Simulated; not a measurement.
A set of 12 reactions (substitution), with CCSD(T)/CBS values in kJ/mol:

```csv
reaction,ΔE
`CCCC(N)=O` + `OC(F)F` → `CCOC(F)F` + `CC(N)=O`,40.6
`CC(C)CO` + `[NH2][In]([Cl])[Cl]` → `C[NH][In]([Cl])[Cl]` + `CCCO`,49.2
`[SiH3]NC=S` + CH₃SH → `CSC=S` + `N[SiH3]`,18.1
`C[CH](C)[Ge][NH2]` + H₂Te → `CC(C)[TeH]` + `[NH2][GeH]`,9.4
`CBO` + `Oc1ccccc1` → `COc1ccccc1` + `BO`,96.9
`C/C=C/C=O` + HCl → `C/C=C/Cl` + `C=O`,73.4
`CC1(F)OCO1` + `C=C([SiH3])S` → `C=C([SiH3])SC` + `FC1OCO1`,36.1
`CSSS` + `C[CH2][Ge][OH]` → `C[CH2][Ge][O]C` + `SSS`,58.7
`C#CCOCC` + `[NH2][AlH][Cl]` → `C[NH][AlH][Cl]` + `C#CCOC`,60.9
`NC(=O)N[SiH3]` + NH₃ → `NC(N)=O` + `N[SiH3]`,13.3
`[CH3][SnH]1[CH2][O]1` + `O=C[SiH](O)O` → `CO[SiH](O)C=O` + `[CH2]1[O][SnH2]1`,94.0
`C=C([SiH3])CF` + `OB[SiH3]` → `FCOB[SiH3]` + `C=C[SiH3]`,33.8
```

Isolated molecules relaxed with PBE0-D4/def2-TZVP; ΔE leaves out vibrations. CBS: MP2 limit from def2 TZ/QZ plus the TZ coupled-cluster correction, frozen cores. This one scheme is used for every species. Double bonds are as drawn, so ΔE can hold a change between cis and trans. Functionals use def2-TZVPP. B3LYP here is the variant with VWN-RPA as its local correlation; programs differ in this. Elements past krypton have def2 core potentials. For Ge, In, Sn, Te outer-core shells are correlated without core-valence functions, which leaves a few kJ/mol of doubt a bond. Scalar relativity is left out up to krypton. Each species was taken in one conformer, which may not be the lowest.

Q: Give the mean, mean absolute and largest difference (level minus CCSD(T)/CBS, kJ/mol) for: PBE-D4, PBE0-D4, B3LYP-D4, ωB97X-V, ωB97M-V, B2PLYP, PBE, r2SCAN, PBE0, CCSD/def2-TZVPP, CCSD(T)/def2-TZVPP, HF/def2-QZVPP, HF/CBS(def2), CCSD/CBS(def2). (Best estimate.)

A: Computed: 
```csv
level,mean,mean absolute,largest
PBE-D4,-2.4,3.6,-13.1
PBE0-D4,-0.9,3.4,-12.2
B3LYP-D4,-4.1,5.5,-19.7
ωB97X-V,-2.5,4.7,-16.2
ωB97M-V,-0.9,2.9,-12.9
B2PLYP,-2.9,3.7,-12.0
PBE,-3.0,4.1,-13.0
r2SCAN,-0.8,3.5,-10.8
PBE0,-1.4,3.9,-12.2
CCSD/def2-TZVPP,-1.0,3.5,-9.6
CCSD(T)/def2-TZVPP,-0.8,2.4,-7.0
HF/def2-QZVPP,-6.3,11.2,-30.4
HF/CBS(def2),-6.3,11.3,-30.3
CCSD/CBS(def2),-0.2,1.4,3.8
```

The largest T1 diagnostic in the set is 0.019, for `[CH2]1[O][SnH2]1` (customary mark 0.02).

CCSD(T)/CBS is a level of theory with its own doubt, and the functionals carry their triple-zeta basis error, so these figures describe this set and don't rank the functionals.

Wall times of runs on species here (2 to 16 atoms): PBE-D4/def2-TZVPP single point (47 runs), 0.25 to 7.5 s each on 2 to 8 threads, plus one NVIDIA H100 GPU for 4 of the runs; wB97X-V/def2-TZVPP single point (47 runs), 0.6 to 18 s each on 2 to 8 threads, plus one NVIDIA H100 GPU for 4 of the runs; PBE0-D4/def2-TZVP relaxation (47 runs), 0.65 s to 2.1 min each on 2 to 8 threads, plus one NVIDIA H100 GPU for 4 of the runs; PBE0-D4/def2-TZVP vibrational analysis (40 runs), 1.5 s to 4.5 min each on 2 to 8 threads, plus one NVIDIA H100 GPU for 4 of the runs. They ran on various AMD EPYC, Arm Neoverse and Intel Xeon processors (where recorded). Some hosts and some GPUs were shared, and the program was a development build.
